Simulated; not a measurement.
Computed with an electronic-structure code on PBE0-D4/def2-TZVP structures; ΔE is electronic, products minus reactants. CCSD(T)/CBS is the MP2 limit (def2-TZVPP, def2-QZVPP) plus CCSD(T) − MP2 in def2-TZVPP, frozen cores. This one scheme is used for every species. DFT in def2-TZVPP. HSE06 is defined as in plane-wave codes. For Se outer-core shells are correlated without core-valence functions, which leaves a few kJ/mol of doubt a bond. Scalar relativity is left out up to krypton. One conformer a species, not always the lowest.

Consider the hydrogenolysis of the Si–O bond: `O[SiH]1C[Se]1` + H₂ → `C1[SiH2][Se]1` + H₂O.

```
             level  ΔE (kcal/mol)  difference from CCSD(T)/CBS
            PBE-D4           16.7                         -0.2
        r2SCAN0-D4           18.1                          1.2
          BHLYP-D4           17.9                          1.0
               PBE           15.9                         -1.0
              PBE0           15.5                         -1.4
           r2SCANh           18.4                          1.5
             HSE06           15.5                         -1.4
         CAM-B3LYP           17.4                          0.5
      MP2/def2-SVP           15.7                         -1.2
  CCSD(T)/def2-SVP           13.8                         -3.1
    MP2/def2-TZVPP           18.4                          1.5
SCS-MP2/def2-TZVPP           17.7                          0.8
CCSD(T)/def2-TZVPP           16.9                          0.0
    MP2/def2-QZVPP           18.4                          1.5
SCS-MP2/def2-QZVPP           17.7                          0.8
     MP2/CBS(def2)           18.3                          1.4
       CCSD(T)/CBS           16.9                            0
```

(1) What do rigid-rotor, harmonic-oscillator terms from PBE0-D4/def2-TZVP frequencies (298.15 K, 1 bar) make of the CCSD(T)/CBS value? (Best estimate.)

Largest T1 diagnostic among the species: 0.011.

Answers

(1) The program gave: ΔZPE = +3.4 kcal/mol, ΔH = +19.5 kcal/mol, ΔS = 23 J/(mol·K), ΔG = +17.9 kcal/mol.

Leaving LDA and LC-ωPBE aside and taking each functional with its dispersion term where it has one, the values, not all of them listed here, spread over 2.8 kcal/mol, from HSE06-D4 to r2SCAN-D4. LDA lies +1.5 kcal/mol from PBE without D4. In def2-TZVPP, CCSD(T) changes the Hartree–Fock value by +1.1 kcal/mol (the triples alone add +0.6 kcal/mol) and MP2 changes it by +2.6 kcal/mol.

CCSD(T)/CBS has its own doubt, a few kJ/mol and more with outer-core shells, so smaller differences from it don't rank the levels.

Wall-clock times of runs on species here (2 to 8 atoms): CCSD(T)/def2-QZVPP single point (2 runs), 0.15 to 1.4 s each on 2 threads; PBE0-D4/def2-TZVPP single point (4 runs), 0.05 to 3.2 s each on 2 to 4 threads; CCSD(T)/def2-SVP single point (4 runs), 0.1 to 3.6 s each on 2 to 4 threads; LC-wPBE/def2-TZVPP single point (2 runs), 2.1 to 2.5 s each on 2 to 4 threads; MP2/def2-QZVPP single point (2 runs), 15 to 18 s each on 2 to 4 threads; PBE0-D4/def2-TZVP vibrational analysis (4 runs), 0.15 to 93 s each on 2 to 4 threads. The processor was Arm Neoverse V1 (where recorded). Some hosts were shared, and the program was a development build.
